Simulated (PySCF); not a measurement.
H₃B (SMILES B), singlet, at a GFN2-xTB geometry.

The PySCF input:
```python
from pyscf import gto, scf, dft, solvent

mol = gto.M(
    atom='''
B    -0.000000    0.000000   -0.000000
H    -1.132265   -0.043981   -0.268338
H     0.401192   -0.577206    0.928355
H     0.731074    0.621187   -0.660017
''',
    basis='def2-tzvp',
    charge=0,
    spin=0,
    verbose=4,
)

mf = dft.RKS(mol)
mf.xc = 'm062x'
mf = mf.PCM()
mf.with_solvent.method = 'IEF-PCM'
mf.with_solvent.eps = 1.8819
mf.with_solvent.vdw_scale = 1.0
mf.kernel()
```

Task: What is the computed nuclear repulsion energy (M062X/def2-TZVP, IEF-PCM(n-hexane) in PySCF)?

Result: 7.6037 Eh

Task: What HOMO energy does M062X/def2-TZVP, IEF-PCM(n-hexane) give?

Result: -11.23 eV

Task: Give the total energy at the level M062X/def2-TZVP, IEF-PCM(n-hexane).

Result: -26.594782 Ha
